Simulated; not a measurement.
One change: `SC[SiH2][SbH2]` becomes `CO[SiH2]CS`.

PBE0-D4/def2-TZVP geometries, multiplicity 1. Each molecule was computed in one conformer, which needn't be the lowest.

Elements past krypton have def2 core potentials.

```tsv
property	`SC[SiH2][SbH2]`
HOMO energy (B3LYP/def2-TZVPP) / eV	-6.45
HOMO–LUMO gap (PBE/def2-TZVPP) / eV	4.38
size of the dipole moment (B3LYP/def2-TZVPP) / D	0.96
LUMO energy (ωB97M-V/def2-TZVPP) / eV	1.22
LUMO energy (B3LYP/def2-TZVPP) / eV	-0.61
HOMO energy (PBE0/def2-TZVPP) / eV	-6.67
```

Question: Give the same properties after the change, and the shifts. (Estimate.)

Answer: the program gave:
| property | `CO[SiH2]CS` | shift |
| --- | --- | --- |
| HOMO energy (B3LYP/def2-TZVPP) / eV | -6.45 | 0.00 |
| HOMO–LUMO gap (PBE/def2-TZVPP) / eV | 4.89 | 0.51 |
| size of the dipole moment (B3LYP/def2-TZVPP) / D | 1.86 | 0.90 |
| LUMO energy (ωB97M-V/def2-TZVPP) / eV | 1.96 | 0.74 |
| LUMO energy (B3LYP/def2-TZVPP) / eV | 0.07 | 0.68 |
| HOMO energy (PBE0/def2-TZVPP) / eV | -6.69 | -0.02 |

Dipoles are sizes alone; their direction can turn.

B3LYP here is the variant with VWN-RPA as its local correlation; programs differ in this.

Spin–orbit coupling is left out; it splits and shifts lone-pair levels of the heavy atoms by tenths of an eV.

Positive LUMOs are unbound, so they and the gaps depend on the basis.

Wall times of runs on species here (11 to 13 atoms): PBE0-D4/def2-TZVPP single point (2 runs), 3.9 to 4.1 s each; B97M-V/def2-TZVPP single point, 12 s; wB97M-V/def2-TZVPP single point (2 runs), 14 to 15 s each; PBE0-D4/def2-TZVP relaxation (2 runs), 29 to 36 s each; PBE0-D4/def2-TZVP vibrational analysis, 3.5 min. They ran on 4 threads of Arm Neoverse V1 (where recorded). Some hosts were shared with other jobs. The program was a development build.
